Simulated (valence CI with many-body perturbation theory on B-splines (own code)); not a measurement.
## Fm68+: calculated level list

Level of theory: relativistic CI+MBPT: four valence electrons over a frozen Dirac-Fock core [Ar] 3d10, radial functions for each j: 11 s, 11 p, 9 d, 7 f, 5 g, 2 h, 1 i, with the one-electron correlation potential Σ1, the two-electron term Σ2, the three-electron term Σ3, Breit, model QED; selected CI, second order for the rest (own B-spline code, finite nucleus).

No measured spectrum was set against this ion. As an estimate, large intervals hold to a few tenths of a per cent, small ones and those within an open d or f shell to about a per cent.

Levels 1 to 45 of 71, with energies above the lowest level, (4s^2 4p1/2^2) J=0. "Leading %" is the weight of the configuration and term that name the level; weights of strongly mixed levels are sums over their largest components and can fall short. In the jj column 3d3/2^4 stands for four electrons in 3d with j = 3/2.

```
No.  Configuration  Term  J  E (eV)  Leading %      g                    Leading jj
  1        4s2 4p2    3P  0     0.0         68                 4s^2 4p1/2^2 (100 %)
  2        4s2 4p2    3P  1   488.0        100  1.491      4s^2 4p1/2 4p3/2 (100 %)
  3        4s2 4p2    1D  2   494.3         66  1.159      4s^2 4p1/2 4p3/2 (100 %)
  4         4s 4p3   3P°  2   660.5         48  1.508       4s 4p1/2^2 4p3/2 (99 %)
  5         4s 4p3   3D°  1   682.1         30  1.113       4s 4p1/2^2 4p3/2 (94 %)
  6      4s2 4p 4d   3F°  2   736.0         75  0.753      4s^2 4p1/2 4d3/2 (100 %)
  7      4s2 4p 4d   3D°  1   766.0         48  0.842       4s^2 4p1/2 4d3/2 (94 %)
  8      4s2 4p 4d   3P°  2   848.4         47  1.282       4s^2 4p1/2 4d5/2 (99 %)
  9      4s2 4p 4d   3F°  3   850.2         48  1.103       4s^2 4p1/2 4d5/2 (99 %)
 10      4s 4p2 4d    3D  1   910.4         47  0.465      4s 4p1/2^2 4d3/2 (100 %)
 11      4s 4p2 4d    3D  2   916.7         30  1.112       4s 4p1/2^2 4d3/2 (99 %)
 12        4s2 4p2    3P  2   987.3         65  1.318           4s^2 4p3/2^2 (99 %)
 13        4s2 4p2    1S  0  1001.4         67                  4s^2 4p3/2^2 (99 %)
 14      4s 4p2 4d    3D  3  1018.7         37  1.333       4s 4p1/2^2 4d5/2 (98 %)
 15      4s 4p2 4d    3F  2  1031.2         26  1.037       4s 4p1/2^2 4d5/2 (98 %)
 16      4s2 4p 4f    3G  3  1112.7         73  0.815       4s^2 4p1/2 4f5/2 (99 %)
 17      4s2 4p 4f    3F  2  1122.8         46  0.877       4s^2 4p1/2 4f5/2 (99 %)
 18         4s 4p3   3D°  2  1140.6         49  1.551       4s 4p1/2 4p3/2^2 (98 %)
 19      4s2 4p 4f    3D  3  1149.2         53  1.194       4s^2 4p1/2 4f7/2 (98 %)
 20      4s2 4p 4f    3G  4  1149.7         42  1.075       4s^2 4p1/2 4f7/2 (99 %)
 21         4s 4p3   3D°  3  1154.9         98  1.319       4s 4p1/2 4p3/2^2 (98 %)
 22         4s 4p3   3P°  0  1163.3         95              4s 4p1/2 4p3/2^2 (95 %)
 23         4s 4p3   3P°  1  1175.9         40  1.301       4s 4p1/2 4p3/2^2 (95 %)
 24         4s 4p3   1D°  2  1177.2         70  1.084       4s 4p1/2 4p3/2^2 (92 %)
 25         4s 4p3   3S°  1  1179.8         33  1.334       4s 4p1/2 4p3/2^2 (99 %)
 26      4s2 4p 4d   3D°  2  1249.3         49  1.050       4s^2 4p3/2 4d3/2 (91 %)
 27      4s2 4p 4d   3F°  3  1251.3         49  1.073       4s^2 4p3/2 4d3/2 (98 %)
 28      4s2 4p 4d   3P°  0  1252.2         95              4s^2 4p3/2 4d3/2 (95 %)
 29      4s2 4p 4d   3P°  1  1252.4         54  1.090       4s^2 4p3/2 4d3/2 (95 %)
 30      4s 4p2 4f   3F°  2  1288.3         45  0.644       4s 4p1/2^2 4f5/2 (99 %)
 31      4s 4p2 4f   3F°  3  1290.6         30  1.055       4s 4p1/2^2 4f5/2 (98 %)
 32      4s 4p2 4f   3F°  4  1321.3         39  1.249       4s 4p1/2^2 4f7/2 (99 %)
 33      4s 4p2 4f   3F°  3  1327.2         25  1.011       4s 4p1/2^2 4f7/2 (98 %)
 34      4s2 4p 4d   3F°  4  1330.2         99  1.240       4s^2 4p3/2 4d5/2 (99 %)
 35      4s2 4p 4d   3P°  2  1339.1         43  1.220       4s^2 4p3/2 4d5/2 (98 %)
 36            4p4    3P  2  1348.2         58  1.304        4p1/2^2 4p3/2^2 (87 %)
 37      4s2 4p 4d   3D°  3  1356.2         65  1.211       4s^2 4p3/2 4d5/2 (98 %)
 38            4p4    1S  0  1361.1         55               4p1/2^2 4p3/2^2 (85 %)
 39      4s2 4p 4d   1P°  1  1361.7         62  1.071       4s^2 4p3/2 4d5/2 (98 %)
 40      4s 4p2 4d    5D  1  1384.1         50  1.111  4s 4p1/2 4p3/2 4d3/2 (100 %)
 41      4s 4p2 4d    5D  0  1384.2         79          4s 4p1/2 4p3/2 4d3/2 (93 %)
 42      4s 4p2 4d    5F  2  1385.0         43  1.070   4s 4p1/2 4p3/2 4d3/2 (94 %)
 43      4s 4p2 4d    5F  3  1389.4         41  1.119   4s 4p1/2 4p3/2 4d3/2 (98 %)
 44      4s 4p2 4d    3G  4  1402.5         33  1.145   4s 4p1/2 4p3/2 4d3/2 (97 %)
 45      4s 4p2 4d    3F  2  1413.5         62  0.925   4s 4p1/2 4p3/2 4d3/2 (95 %)
```

The ionisation energy to 4s2 4p 2P°_1/2 of the next ion comes out as 5420.3 eV (NIST: 5420 ± 50 eV (theoretical)). All 71 levels together are meant to be complete up to 1574.8 eV.

Timing: the run behind this needed 3.5 min of wall time on one thread of Arm Neoverse V1. The host was shared with other jobs, which can slow a run.
